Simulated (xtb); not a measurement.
Harmonic IR lines of one isomer of C$_{3}$H$_{6}$Si, unscaled. Computed with GFN2-xTB (xtb 6.7.1).

```
wavenumber (cm⁻¹)  relative intensity
-----------------  ------------------
478                                21
500                                12
798                                36
1101                              6.0
1594                              4.3
2328                              100
2348                               24
3025                               13
3031                               29
```

Q: Name which structure gives these lines.
A. `CC1=C[SiH2]1`
B. `C=C1C[SiH2]1`
C. `C#CC[SiH3]`
D. `[SiH2]=C1CC1`

A: D, `[SiH2]=C1CC1`
